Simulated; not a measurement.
Species: H₂B₃N, SMILES `NB1B=B1` (charge 0, multiplicity 1).

Task: Give a relaxed geometry from B3LYP-D3(BJ)/def2-TZVP run with an electronic-structure code.

Result: This is not unique; one that fits is the end point of this relaxation (other conformers can exist; outside a Z-matrix the atoms follow the SMILES, hydrogens last).
Z-matrix (Å, degrees):
```
B
N 1 1.3903
H 2 1.0063 1 122.94
H 2 1.0063 3 114.13 1 180.00
B 1 1.6390 2 152.72 3 89.98
B 5 1.5024 1 62.72 2 179.99
```
